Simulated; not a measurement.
Reactions of BCl$_{2}$H$_{3}$OSi (`[SiH3]OB(Cl)Cl`).

Gas-phase electronic energies from the program, PBE0-D4/def2-TZVP geometries. CCSD(T)/CBS adds triple-zeta CCSD(T) − MP2 to the extrapolated MP2 energy (def2 sets, frozen cores). This one scheme is used for every species, atoms too. DFT in def2-TZVPP. No spin–orbit coupling; open shells (•) take unrestricted orbitals. Spin–orbit coupling would lower the free atoms: a little for B, Cl, O, Si. Each species was taken in one conformer, which may not be the lowest.

| reaction | r2SCAN-D4 (kcal/mol) | HF/CBS(def2) (kcal/mol) |
| --- | --- | --- |
| `[SiH3]OB(Cl)Cl` → `[SiH3]O[B]Cl`• + Cl• | 119.0 | 89.9 |
| `[SiH3]OB(Cl)Cl` → B• + 2 Cl• + 3 H• + O• + Si• | 700.0 | 528.0 |
| `[SiH3]OB(Cl)Cl` + `O[SiH](Cl)CF` → `FCB(Cl)O[SiH3]` + `O[SiH](Cl)Cl` | -9.7 | -11.7 |
| `[SiH3]OB(Cl)Cl` + H₂S → `[SiH3]OB(S)Cl` + HCl | 4.3 | 6.1 |

Problem. Give the CCSD(T)/CBS values in the same order. (Best estimate.)

Solution. Computed: 122.1, 693.6, -10.0, 4.2 kcal/mol.

Largest T1 diagnostic: 0.015, for `[SiH3]O[B]Cl`•.

Wall-clock times of runs on species here: CCSD(T)/def2-TZVPP single point (8 runs), 0.25 s to 3.9 min each. They ran on 2 to 4 threads of Arm Neoverse V1 or Arm Neoverse V2 (where recorded), plus one NVIDIA H100 GPU for one of the runs. Some shared hosts and GPUs; development build.
